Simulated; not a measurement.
All-electron atom: Sg II in [Rn] 5f13 6d3 7s2 7p1 (not the ground configuration).

Calculated with a radial shooting solver on a logarithmic mesh with Libxc functionals: non-relativistic Kohn-Sham, TPSS, spin-polarised, spherical densities, point nucleus; open shells are filled with parallel spins first (spin-orbit coupling, left out, can overturn this in heavy ions); meta-GGA in the generalised Kohn-Sham scheme; relativity is left out, which matters for an element this heavy.

Energy parts (eV):
total: -977613.77
kinetic: 977445.45
electron-nucleus: -2316988.05
Hartree: 376834.82
exchange-correlation: -14905.99

Orbitals (lengths in bohr, moments of r in powers of bohr; <r^-3> diverges for s and p1/2; r(max) is where P^2 peaks):
| orbital | occ. | eigenvalue (eV) | <r^-3> | r(max) | <r^2> | <r^4> |
|---|---|---|---|---|---|---|
| 1s up | 1 | -134898.5 | - | 0.009467 | 0.0002711 | 1.849e-07 |
| 1s down | 1 | -134898.5 | - | 0.009467 | 0.0002711 | 1.849e-07 |
| 2s up | 1 | -24094.00 | - | 0.05101 | 0.004120 | 0.00002828 |
| 2s down | 1 | -24093.87 | - | 0.05101 | 0.004120 | 0.00002828 |
| 2p up | 3 | -23417.34 | 43770 | 0.03942 | 0.003015 | 0.00001740 |
| 2p down | 3 | -23417.24 | 43770 | 0.03942 | 0.003015 | 0.00001740 |
| 3s up | 1 | -6379.388 | - | 0.1367 | 0.02429 | 0.0008702 |
| 3s down | 1 | -6379.068 | - | 0.1367 | 0.02429 | 0.0008701 |
| 3p up | 3 | -6038.720 | 10210 | 0.1277 | 0.02201 | 0.0007444 |
| 3p down | 3 | -6038.423 | 10210 | 0.1277 | 0.02201 | 0.0007444 |
| 3d up | 5 | -5404.246 | 1888 | 0.09895 | 0.01644 | 0.0004612 |
| 3d down | 5 | -5403.979 | 1888 | 0.09895 | 0.01644 | 0.0004611 |
| 4s up | 1 | -1752.075 | - | 0.2925 | 0.1038 | 0.01513 |
| 4s down | 1 | -1751.953 | - | 0.2925 | 0.1038 | 0.01512 |
| 4p up | 3 | -1586.765 | 2828 | 0.2881 | 0.1027 | 0.01511 |
| 4p down | 3 | -1586.616 | 2828 | 0.2881 | 0.1027 | 0.01511 |
| 4d up | 5 | -1277.281 | 489.4 | 0.2742 | 0.09853 | 0.01460 |
| 4d down | 5 | -1277.068 | 489.4 | 0.2742 | 0.09851 | 0.01459 |
| 4f up | 7 | -843.0926 | 135.9 | 0.2266 | 0.08566 | 0.01235 |
| 4f down | 7 | -842.7770 | 135.9 | 0.2266 | 0.08564 | 0.01234 |
| 5s up | 1 | -417.7309 | - | 0.5799 | 0.4064 | 0.2289 |
| 5s down | 1 | -416.7961 | - | 0.5799 | 0.4065 | 0.2289 |
| 5p up | 3 | -347.6929 | 756.2 | 0.5909 | 0.4318 | 0.2626 |
| 5p down | 3 | -346.7478 | 756.0 | 0.5909 | 0.4318 | 0.2625 |
| 5d up | 5 | -221.7846 | 115.0 | 0.6154 | 0.4994 | 0.3672 |
| 5d down | 5 | -220.8004 | 115.0 | 0.6153 | 0.4990 | 0.3664 |
| 5f up | 7 | -65.7219 | 22.00 | 0.6755 | 0.7526 | 0.9794 |
| 5f down | 6 | -64.5496 | 22.11 | 0.6751 | 0.7473 | 0.9609 |
| 6s up | 1 | -74.4393 | - | 1.205 | 1.903 | 5.125 |
| 6s down | 1 | -72.4392 | - | 1.201 | 1.886 | 5.035 |
| 6p up | 3 | -52.9753 | 130.7 | 1.292 | 2.290 | 7.631 |
| 6p down | 3 | -50.7868 | 133.1 | 1.287 | 2.271 | 7.525 |
| 6d up | 3 | -20.4571 | 12.47 | 1.574 | 4.029 | 26.34 |
| 6d down | 0 | -18.1088 | 12.47 | 1.574 | 4.108 | 28.00 |
| 7s up | 1 | -13.3928 | - | 2.865 | 11.23 | 181.2 |
| 7s down | 1 | -11.8378 | - | 2.922 | 11.98 | 209.2 |
| 7p up | 1 | -8.8664 | 15.96 | 3.328 | 15.60 | 358.4 |
| 7p down | 0 | -7.6728 | 13.65 | 3.437 | 17.18 | 440.8 |

The highest occupied level is 7p up at -8.866 eV. The configuration is held as typed, so some empty levels lie below it. The density falls to 0.001 e/bohr^3 at r = 5.00 bohr.

Cost: the run behind this took 0.37 s of wall time on one thread (processor not recorded).
